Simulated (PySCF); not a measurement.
C$_{4}$H$_{4}$N, charge -1, singlet, at a GFN2-xTB geometry (a state made from the parent by changing its charge) (in this run its highest filled SCF level lies above zero, so its values depend strongly on the basis, on diffuse functions most of all), atoms displaced at random by about 0.03 Å a coordinate. Base run: TPSS/6-31G, gradient (PySCF).

Here is a job for PySCF.
```python
from pyscf import gto, scf, dft

mol = gto.M(
    atom='''
C     0.249695    1.093121    0.255830
C     1.155185    0.154253   -0.148933
N     0.501693   -1.035632   -0.360439
C    -0.846849   -0.741431   -0.106253
C    -0.983868    0.526055    0.300791
H     0.544208    2.154873    0.515617
H     2.278836    0.156096   -0.285875
H    -1.571699   -1.525302   -0.230697
H    -1.930584    1.000988    0.557092
''',
    basis='6-31g',
    charge=-1,
    spin=0,
    verbose=4,
)

mf = dft.RKS(mol)
mf.xc = 'tpss'
mf.kernel()
g = mf.nuc_grad_method()
grad = g.kernel()
```

The coordinate followed is x of atom 6.

Variants of this job, named by their change:

```csv
change,dE/dx (Eh/bohr),net force (Eh/bohr)
base,0.011115,0.000013
grids.level = 5; grid_response = on,0.011116,0.000000
grids.level = 1; grid_response = off,0.011120,0.000409
finite difference step (bohr) = 0.2; conv_tol = 1e-11,0.011302,-
grids.level = 5; grid_response = off,0.011116,0.000003
finite difference step (bohr) = 1e-3; conv_tol = 1e-11,0.011117,-
grids.level = 1; grid_response = on,0.011132,0.000000
conv_tol = 1e-6,0.011108,0.000013
density fitting = on; auxbasis_response = off,0.011109,0.000931
grids.level = 0; grid_response = off,0.011322,0.014891
finite difference step (bohr) = 0.05; conv_tol = 1e-11,0.011129,-
finite difference step (bohr) = 0.01; conv_tol = 1e-11,0.011117,-
```

The net force is zero for an exact gradient.
